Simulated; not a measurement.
`C#CC#[C][AlH2]` + `C[SeH]` → `C[Se][AlH2]` + `C#CC#C`  (ligand exchange at the Al–C bond)

Isolated molecules relaxed with PBE0-D4/def2-TZVP; ΔE leaves out vibrations. CBS: MP2 limit from def2 TZ/QZ plus the TZ coupled-cluster correction, frozen cores. This one scheme is used for every species. DFT in def2-TZVPP. For Se outer-core shells are correlated without core-valence functions, which leaves a few kJ/mol of doubt a bond. Scalar relativity is left out up to krypton.

```json
{"level": "BHLYP-D4", "ΔE (kcal/mol)": "-12.6"}
{"level": "r2SCAN", "ΔE (kcal/mol)": "-12.3"}
{"level": "r2SCAN0", "ΔE (kcal/mol)": "-12.9"}
{"level": "MP2/def2-SVP", "ΔE (kcal/mol)": "-11.9"}
```

What does CCSD(T)/CBS give? (Estimate.)

The calculation gave: -13.2 kcal/mol. The listed levels differ from it by 0.6, 0.9, 0.3, 1.3 kcal/mol.

What do rigid-rotor, harmonic-oscillator terms from PBE0-D4/def2-TZVP frequencies (298.15 K, 1 bar) make of the CCSD(T)/CBS value? (An estimate is asked.)

Computed: ΔZPE = +1.8 kcal/mol, ΔH = -11.6 kcal/mol, ΔS = -17 J/(mol·K), ΔG = -10.4 kcal/mol.

Largest T1 diagnostic among the species: 0.014.

From BLYP to BHLYP (50 % exact exchange), in def2-TZVPP and without D4, ΔE moves by −1.0 kcal/mol. Leaving LDA and LC-ωPBE aside and taking each functional with its dispersion term where it has one, the values, not all of them listed here, spread over 3.3 kcal/mol, from PBE0-D4 to B97M-V. LDA lies −1.4 kcal/mol from PBE without D4. At CCSD(T), def2-SVP lies +1.5 kcal/mol from the extrapolated value and def2-TZVPP +1.2 kcal/mol.

CCSD(T)/CBS has its own doubt, a few kJ/mol and more with outer-core shells, so smaller differences from it don't rank the levels.

Wall-clock times of runs on species here (6 to 8 atoms): PBE0-D4/def2-TZVPP single point (4 runs), 0.85 to 4.7 s each; BHLYP-D4/def2-TZVPP single point (4 runs), 0.95 to 5.5 s each; PBE0-D4/def2-TZVP relaxation (4 runs), 6.5 to 31 s each; PBE0-D4/def2-TZVP vibrational analysis (4 runs), 24 s to 3.7 min each. They ran on 2 to 4 threads of Arm Neoverse N1 or Arm Neoverse V1 (where recorded). Some hosts were shared, so the times are rough. The program was a development build.
